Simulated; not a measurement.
`CBOCC`. Total charge 0; spin multiplicity 1.

Cartesian coordinates in Å:
```
C 2.248 -1.014 -0.607
B 1.177 -0.192 0.176
O 0.091 0.276 -0.471
C -0.923 1.015 0.190
C -2.214 0.232 0.209
H 2.375 -2.002 -0.150
H 3.228 -0.530 -0.529
H 2.006 -1.146 -1.663
H 1.290 0.044 1.355
H -0.599 1.259 1.208
H -1.051 1.951 -0.360
H -3.009 0.826 0.666
H -2.519 -0.030 -0.806
H -2.100 -0.690 0.783
```

**Question.** List the harmonic frequencies (cm⁻¹, unscaled) at PBE0-D4/def2-TZVP. (Estimate.)

**Answer.** The program gave: 56, 116, 140, 210, 292, 414, 457, 684, 763, 814, 911, 985, 1033, 1062, 1126, 1153, 1203, 1303, 1327, 1377, 1402, 1427, 1453, 1474, 1477, 1489, 1514, 2527, 3036, 3039, 3054, 3085, 3095, 3132, 3137, 3139.

**Question.** Is this a minimum?

**Answer.** Yes, all 36 modes are real.

**Question.** Give the ideal-gas thermochemistry at 298.15 K and 1 bar (rigid rotor, harmonic oscillator; point group C1, symmetry number 1).

**Answer.** Zero-point energy 316.5 kJ/mol; H(298) − E = 337.6 kJ/mol; entropy 342.1 J/(mol·K), of which translation 162.2, rotation 107.8, vibration 72.1; G(298) − E = 235.6 kJ/mol. Modes under 100 cm⁻¹ are hindered rotations or soft bends, so the harmonic entropy is rough.

**Question.** Rotational constants (cm⁻¹)?

**Answer.** 0.5598, 0.07485, 0.07259.

Wall times of runs on this molecule (14 atoms): PBE0-D4/def2-TZVP relaxation, 38 s; PBE0-D4/def2-TZVP vibrational analysis, 5 min. They ran on 4 threads (processor not recorded). The program was a development build.
